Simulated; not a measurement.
Results of a calculation; reference values are marked as such.
Mean orbital radii <r> (bohr) of neutral protactinium, [Rn] 5f2 6d1 7s2, at several levels of relativity; Dirac values are averaged over j with weights 2j + 1. Spin-unpolarised spherical Kohn-Sham, PBE, point nucleus unless stated (finite: rms radius 5.6995 fm), a radial shooting solver on a logarithmic mesh with Libxc functionals. A level marked "c x" has the speed of light scaled by that factor and shares open shells by 2j + 1; other Dirac levels either fill j = l - 1/2 first or share by 2j + 1.

| shell | non-rel. | scalar-rel. | Dirac, low j first | Dirac, c x 10 | change of magnitude, last against first (%) |
|---|---|---|---|---|---|
| 4s | 0.3710 | 0.3258 | 0.3256 | 0.3706 | -0.11 |
| 4p | 0.3707 | 0.3506 | 0.3484 | 0.3705 | -0.06 |
| 4d | 0.3676 | 0.3642 | 0.3644 | 0.3676 | -0.01 |
| 4f | 0.3560 | 0.3622 | 0.3628 | 0.3561 | +0.02 |
| 5s | 0.7709 | 0.6818 | 0.6827 | 0.7702 | -0.10 |
| 5p | 0.8054 | 0.7680 | 0.7646 | 0.8051 | -0.05 |
| 5d | 0.9013 | 0.9066 | 0.9088 | 0.9014 | 0.00 |
| 6s | 1.722 | 1.509 | 1.514 | 1.720 | -0.11 |
| 6p | 1.939 | 1.864 | 1.860 | 1.938 | -0.04 |
| 5f | 1.373 | 1.615 | 1.647 | 1.374 | +0.11 |
| 6d | 3.017 | 3.339 | 3.384 | 3.020 | +0.09 |
| 7s | 4.744 | 4.136 | 4.158 | 4.739 | -0.10 |

Cost: 4 timed runs behind this needed 0.2 to 0.3 s of wall time each, on one thread (processor not recorded).
